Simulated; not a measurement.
C₄H₁₀Zn⁺, that is ZnMe(nPr) with one electron fewer. Charge 1, multiplicity 2. Geometry PBE-D4/def2-SVP, that of the neutral singlet; atoms count from 1.

```xyz
15

Zn   -1.305    0.634   -0.740
C    -2.348    1.955   -1.726
H    -1.836    2.257   -2.663
H    -2.512    2.873   -1.124
H    -3.346    1.556   -2.005
C    -0.260   -0.694    0.250
C     1.197   -0.296    0.540
C     1.980   -1.361    1.316
H    -0.282   -1.652   -0.319
H    -0.788   -0.912    1.207
H     1.225    0.659    1.112
H     1.731   -0.080   -0.413
H     2.013   -2.319    0.756
H     3.027   -1.049    1.513
H     1.502   -1.572    2.296
```

(1) Estimate the Mulliken populations from the PBE0/def2-TZVP orbitals of the program.

(2) Where does the spin sit?

(3) And the Mayer bond orders between bonded heavy atoms (over 0.3)?

Answers

(1) 
| atom | charge (e) | spin (α − β) | d electrons |
| --- | --- | --- | --- |
| Zn1 | 0.49 | 0.02 | 10.01 |
| C2 | -0.44 | 0.37 | – |
| H3 | 0.20 | 0.00 | – |
| H4 | 0.20 | 0.00 | – |
| H5 | 0.20 | 0.00 | – |
| C6 | -0.19 | 0.49 | – |
| C7 | -0.27 | 0.00 | – |
| C8 | -0.37 | 0.08 | – |
| H9 | 0.19 | 0.01 | – |
| H10 | 0.19 | 0.01 | – |
| H11 | 0.16 | 0.01 | – |
| H12 | 0.16 | 0.01 | – |
| H13 | 0.15 | 0.00 | – |
| H14 | 0.19 | 0.02 | – |
| H15 | 0.15 | 0.00 | – |
Mulliken values and Mayer orders depend strongly on the basis.

(2) Summed by element: Zn 0.02, C 0.94, H 0.03, of 1 unpaired in all. Largest on single atoms: C6 0.49, C2 0.37, C8 0.08.

(3) Zn1–C2 0.86 (1.95 Å); Zn1–C6 0.63 (1.96 Å); C6–C7 1.06 (1.54 Å); C7–C8 0.95 (1.53 Å).
